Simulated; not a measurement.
Values are calculated unless marked as measured or tabulated.
Lr9+, 94 electrons, occupied as [Rn] 5f8.

Level of theory: Dirac Kohn-Sham, exchange-only PBE, spin-unpolarised, spherical densities, finite nucleus; open shells fill j = l - 1/2 first; Fermi nuclear charge, rms radius 5.95 fm (estimated from 0.836 A^(1/3) + 0.57 fm) (a radial shooting solver on a logarithmic mesh with Libxc functionals).

Energy parts (eV):
part                   energy
total             -1025820.01
kinetic            1350619.95
electron-nucleus  -2721606.39
Hartree             360991.39
exchange            -15824.96

Orbitals (lengths in bohr, moments of r in powers of bohr; r(90%) holds 90 % of the orbital's charge):
| orbital | occ. | eigenvalue (eV) | r(90%) | <r^2> | <1/r> | <r^4> |
|---|---|---|---|---|---|---|
| 1s1/2 | 2 | -153409.0 | 0.0215 | 0.0001871 | 152.6 | 1.047e-07 |
| 2s1/2 | 2 | -30097.44 | 0.0753 | 0.002700 | 39.72 | 0.00001332 |
| 2p1/2 | 2 | -29199.51 | 0.0643 | 0.001800 | 39.87 | 7.272e-06 |
| 2p3/2 | 4 | -22369.98 | 0.0801 | 0.002953 | 26.01 | 0.00001720 |
| 3s1/2 | 2 | -7978.776 | 0.183 | 0.01760 | 14.21 | 0.0004737 |
| 3p1/2 | 2 | -7554.269 | 0.175 | 0.01557 | 14.16 | 0.0003909 |
| 3p3/2 | 4 | -5935.007 | 0.204 | 0.02157 | 10.47 | 0.0007287 |
| 3d3/2 | 4 | -5268.473 | 0.181 | 0.01594 | 10.38 | 0.0004474 |
| 3d5/2 | 6 | -4965.020 | 0.189 | 0.01750 | 9.734 | 0.0005293 |
| 4s1/2 | 2 | -2275.846 | 0.381 | 0.07981 | 6.094 | 0.009111 |
| 4p1/2 | 2 | -2075.259 | 0.380 | 0.07831 | 5.995 | 0.008976 |
| 4p3/2 | 4 | -1629.461 | 0.435 | 0.1034 | 4.734 | 0.01550 |
| 4d3/2 | 4 | -1314.066 | 0.435 | 0.09992 | 4.564 | 0.01523 |
| 4d5/2 | 6 | -1236.364 | 0.451 | 0.1074 | 4.336 | 0.01753 |
| 4f5/2 | 6 | -821.1026 | 0.439 | 0.09546 | 4.107 | 0.01564 |
| 4f7/2 | 8 | -799.1107 | 0.447 | 0.09886 | 4.022 | 0.01671 |
| 5s1/2 | 2 | -651.6187 | 0.752 | 0.3190 | 2.793 | 0.1414 |
| 5p1/2 | 2 | -566.5570 | 0.776 | 0.3364 | 2.686 | 0.1596 |
| 5p3/2 | 4 | -446.3221 | 0.888 | 0.4407 | 2.206 | 0.2736 |
| 5d3/2 | 4 | -320.9724 | 0.971 | 0.5136 | 2.003 | 0.3866 |
| 5d5/2 | 6 | -302.8434 | 1.01 | 0.5520 | 1.913 | 0.4465 |
| 6s1/2 | 2 | -206.4657 | 1.52 | 1.313 | 1.266 | 2.372 |
| 6p1/2 | 2 | -176.7112 | 1.63 | 1.497 | 1.174 | 3.121 |
| 5f5/2 | 6 | -158.7181 | 1.27 | 0.8220 | 1.537 | 1.103 |
| 5f7/2 | 2 | -155.2628 | 1.29 | 0.8525 | 1.505 | 1.186 |
| 6p3/2 | 4 | -149.7485 | 1.86 | 1.958 | 0.9895 | 5.297 |

The highest occupied level is 6p3/2 at -149.75 eV. Summed over all electrons, <r^2> = 32.01 bohr^2, which gives a Langevin (diamagnetic) susceptibility term of -25.4 x 10^-6 cm^3/mol. The density falls to 0.001 e/bohr^3 at r = 2.65 bohr. For comparison, the ionisation energy in NIST's Atomic Spectra Database is 165 eV (theoretical). In exact Kohn-Sham theory the highest level is minus the ionisation energy, but local and semilocal functionals leave it too shallow, through self-interaction and a potential that decays too fast; potentials with the right tail come closer.

Beside tabulated values, note that spin-unpolarised runs miss the spin-polarisation part of the exchange energy of open shells.

The calculation behind this needed 0.17 s of wall time on one thread (processor not recorded).
